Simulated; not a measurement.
Trial structure: [Be(Me)]+ (intended: SMILES [Be+][CH3]), every atom displaced at random, sigma 0.20 A.

```xyz
5

Be    -1.1349    -0.6051    -0.7730
C      0.0402    -0.0652     0.1231
H      0.6586    -0.3867     0.4038
H     -0.3211     0.5576     0.6757
H      0.7571     0.4995    -0.4296
```
Charge +1, spin multiplicity 1.

Method: frozen-core CCSD(T)/def2-TZVP, restricted as run.

After 7 energy evaluations the energy has fallen by 5.69 eV and the intended bonds are there. The end point (C3v): minimum.

Final geometry:
```xyz
5

Be    -1.1170    -0.6930    -0.8236
C      0.0884     0.0549     0.0652
H      0.6968    -0.7148     0.5531
H     -0.3768     0.7009     0.8181
H      0.7085     0.6520    -0.6127
```

Frozen core orbitals: 1, fewer than the noble-gas cores hold. Bonds are judged by distance (1.2 times the sum of covalent radii, 1.32 for bridging hydrogen, 1.5 where pieces are held stiffly; atoms across a flat four-ring of two O, N, S or halogen bridges, and doubly bridged s-block atoms, are not joined).
